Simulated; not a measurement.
Reactions of `C=C[SiH2]O[SiH2]F`.

Gas-phase electronic energies from the program, PBE0-D4/def2-TZVP geometries. CCSD(T)/CBS is the MP2 limit (def2-TZVPP, def2-QZVPP) plus CCSD(T) − MP2 in def2-TZVPP, frozen cores. This one scheme is used for every species. def2 core potentials past Kr. For Br, Ge, I, Se outer-core shells are correlated without core-valence functions, which leaves a few kJ/mol of doubt a bond. Scalar relativity is left out up to krypton. Each species was taken in one conformer, which may not be the lowest. Close contacts that the SMILES don't draw, and that count in the energies: Br···B 2.66 Å in `B[SiH](F)Br`.

```tsv
reaction	MP2/CBS(def2) (eV)	CCSD/CBS(def2) (eV)
`C=C[SiH2]O[SiH2]F` + `N[SiH](O)O` → `O[SiH](O)N[SiH2]F` + `C=C[SiH2]O`	0.54	0.57
`C=C[SiH2]O[SiH2]F` + `C[SiH](C)[AlH2]` → `C=C[SiH2]O[SiH3]` + `C[Si](C)(F)[AlH2]`	0.21	0.20
`C=C[SiH2]O[SiH2]F` + CH₃NH₂ → `CN[SiH2]F` + `C=C[SiH2]O`	0.58	0.62
`C=C[SiH2]O[SiH2]F` + `OC[SeH]` → `F[SiH2]OC[SeH]` + `C=C[SiH2]O`	0.20	0.24
`C=C[SiH2]O[SiH2]F` + `OCO` → `C=COCO` + `F[SiH2]O[SiH3]`	0.72	0.71
`C=C[SiH2]O[SiH2]F` + `O[SiH](O)[SiH](F)F` → `C=C[SiH2][SiH](F)F` + `O[SiH](O)O[SiH2]F`	-0.45	-0.45
`C=C[SiH2]O[SiH2]F` + `B[SiH](F)Br` → `B[SiH2]O[SiH2]F` + `C=C[SiH](F)Br`	-0.03	-0.09
`C=C[SiH2]O[SiH2]F` + HI → `C=C[SiH2]I` + `O[SiH2]F`	0.08	0.21
`C=C[SiH2]O[SiH2]F` + `Cl[CH2][GeH3]` → `F[SiH2]O[SiH2]Cl` + `C=C[CH2][GeH3]`	-1.59	-1.52
`C=C[SiH2]O[SiH2]F` + `[SiH3]O[SiH3]` → `F[SiH2]O[SiH3]` + `C=C[SiH2]O[SiH3]`	0.00	0.00
```

Task: Give the CCSD(T)/CBS values in the same order. (Best estimate.)

Result: the program gave: 0.54, 0.21, 0.60, 0.22, 0.70, -0.45, -0.05, 0.18, -1.51, 0.00 eV.

Largest T1 diagnostic: 0.013, for `C=C[SiH2][SiH](F)F`.

Wall-clock times of runs on species here (2 to 13 atoms): PBE0-D4/def2-TZVPP single point (27 runs), 0.35 to 14 s each on 2 to 4 threads, plus one NVIDIA H100 GPU for 3 of the runs; PBE0-D4/def2-TZVP vibrational analysis (21 runs), 3.6 s to 4 min each on 2 to 4 threads, plus one NVIDIA H100 GPU for 2 of the runs. They ran on various AMD EPYC, Arm Neoverse and Intel Xeon processors (where recorded). Some hosts and some GPUs were shared with other jobs. The program was a development build.
